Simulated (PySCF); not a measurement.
**Computed vibrations of [Sm(OCH3)2]+**

[Sm(OCH3)2]+ (singlet in the valence; each metal's 4f electrons, 5 of them, lie in its core potential, out of spins and levels). PySCF 2.14.0, RKS PBE0, Sm lcecp-1-SVP with ECP51, O def2-SVP, C def2-SVP, H def2-SVP; non-relativistic Hamiltonian with scalar-relativistic core potentials where named; density fitting; no spin-orbit coupling. Central differences of gradients.

```xyz
11

Sm    0.0000    0.0000   -0.4887
O     1.6279    0.0000    0.6716
C     2.5855    0.0000    1.6996
H     3.6006    0.0000    1.2721
H     2.4704    0.8938    2.3329
H     2.4704   -0.8938    2.3329
O    -1.6279    0.0000    0.6716
C    -2.5855    0.0000    1.6996
H    -3.6006    0.0000    1.2721
H    -2.4704   -0.8938    2.3329
H    -2.4704    0.8938    2.3329
```

Run from Python with OMP_NUM_THREADS=2. Where DIIS fails, smearing, a level shift and second-order steps follow.
It took 3.3 min on 2 threads of Intel(R) Xeon(R) Platinum 8259CL CPU @ 2.50GHz (Skylake/Cascade Lake), with other jobs on the host.

What are the harmonic wavenumbers and infrared intensities?

Modes are labelled in C2v; negative numbers are unstable modes, those under 60 cm⁻¹ near the noise; a finer grid moves soft modes by up to 10 cm⁻¹.
```tsv
cm⁻¹	km/mol	symmetry
-32	–	a2
-32	–	b2
60	0.1	a1
161	23.4	b1
177	0.0	a2
213	74.3	b2
248	31.2	a1
489	115.7	b1
494	10.6	a1
1161	217.5	b1
1166	18.5	a1
1166	3.1	b2
1167	0.0	a2
1171	314.3	b1
1202	220.1	a1
1461	17.6	b1
1463	0.1	a1
1465	2.0	b1
1467	13.0	a1
1468	0.0	a2
1469	22.4	b2
3045	46.3	b1
3046	28.3	a1
3150	20.5	b2
3150	0.0	a2
3151	10.1	b1
3151	8.8	a1
```

Is this a minimum?

Probably not: 2 unstable, though so soft as to be near the noise; the lowest moves the atoms so:
```
Sm   0.00  0.00  0.00
O    0.00 -0.01  0.00
C    0.00 -0.01  0.00
H    0.00  0.39  0.00
H   -0.26 -0.22  0.24
H    0.26 -0.22 -0.24
O    0.00  0.01  0.00
C    0.00  0.01  0.00
H    0.00 -0.39  0.00
H    0.26  0.22  0.24
H   -0.26  0.22 -0.24
```

An lcecp potential fixes the number of 4f electrons, so in runs with it no electron can move into or out of that shell.
